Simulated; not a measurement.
Values are calculated unless marked as measured or tabulated.
Effect of the nuclear size on neutral flerovium, [Rn] 5f14 6d10 7s2 7p2. Code: a radial shooting solver on a logarithmic mesh with Libxc functionals. Model: Dirac Kohn-Sham, BLYP, spin-unpolarised, spherical densities, finite nucleus; open shells are shared between the two j in proportion to 2j + 1; Fermi nuclear charge, rms radius 6.1 fm. The rms radius is varied about that value; shifts are against it.

rms radius (fm)  total energy shift (eV)  density at nucleus (e/bohr^3)  1s1/2 shift (meV)  2s1/2 shift (meV)  6s1/2 shift (meV)  6p1/2 shift (meV)  7s1/2 shift (meV)  7p1/2 shift (meV)  7p3/2 shift (meV)
4.9805                             -1150                      5.117e+07            -405000             -88700               -468              -70.4              -60.8              -3.17               3.01
5.8106                              -302                      4.403e+07            -106000             -23200               -122              -18.5              -15.9             -0.834              0.790
6.1036                                 0                      4.197e+07              0.000              0.000              0.000              0.000              0.000              0.000              0.000
6.6346                               548                      3.869e+07             193000              42000                221               33.7               28.7               1.53              -1.44
7.4708                              1410                      3.444e+07             497000             108000                570               87.4               73.9               3.96              -3.72

Slopes of the eigenvalues against <r^2> in GHz/fm^2, as finite differences over the two radii next to the reference (eigenvalue slopes, not the field-shift constants of lines): 1s1/2 7040000, 2s1/2 1540000, 6s1/2 8100, 6p1/2 1230, 7s1/2 1050, 7p1/2 55.6, 7p3/2 -52.5.

Run times: 5 timed runs behind this needed 0.32 s of wall time each, on one thread of Arm Neoverse N1. The hosts were shared with other jobs.
